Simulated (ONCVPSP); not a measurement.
PBE ONCV dataset for Er, fully relativistic all-electron reference.

```
Element                 : erbium (Er)
Generator               : ONCVPSP 4.0.1
Type                    : optimised norm-conserving Vanderbilt (ONCV)
Functional              : PBE
Relativity              : fully relativistic
Frozen core             : [Kr] 4d10
Valence charge          : 22
Reference configuration : 4f11 5s2 5p6 5d1 6s2
Partial waves           : 5s+6s: rc 1.60 bohr, ncon 4, nbas 8, qcut 8.6 1/bohr, 2 projectors; 5p: rc 2.35 bohr, ncon 3, nbas 7, qcut 6.1 1/bohr, 1 projector; 5d: rc 2.45 bohr, ncon 4, nbas 9, qcut 3.4 1/bohr, 2 projectors, debl 2.6 Ha; 4f: rc 1.00 bohr, ncon 4, nbas 9, qcut 18.8 1/bohr, local
Local potential         : the f channel
Core correction         : polynomial model core, fcfact 0.3
```

Open shells are filled in proportion to 2j + 1.

All-electron outer shells of the reference configuration (PBE, scalar-relativistic, ld1.x):

| shell | level (eV) | outermost node (bohr) | outermost maximum (bohr) |
| --- | --- | --- | --- |
| 4d | -172.63 | 0.25 | 0.51 |
| 5s | -56.02 | 0.60 | 1.10 |
| 5p | -29.76 | 0.65 | 1.26 |
| 4f | -9.48 | – | 0.51 |
| 6s | -4.41 | 1.49 | 3.22 |
| 5d | -2.09 | 0.73 | 1.88 |

Question: Does this generation succeed?

Answer: No. ONCVPSP 4.0.1 stopped with "ERROR pspot: first pseudo wave function has node, program will stop": the optimised pseudo-wave of the first projector has a node, so the radial equation cannot be inverted for a potential. It happened in the s channel.

Cost: the ONCVPSP run behind this lasted 0.38 s of wall time on one thread (processor not recorded).
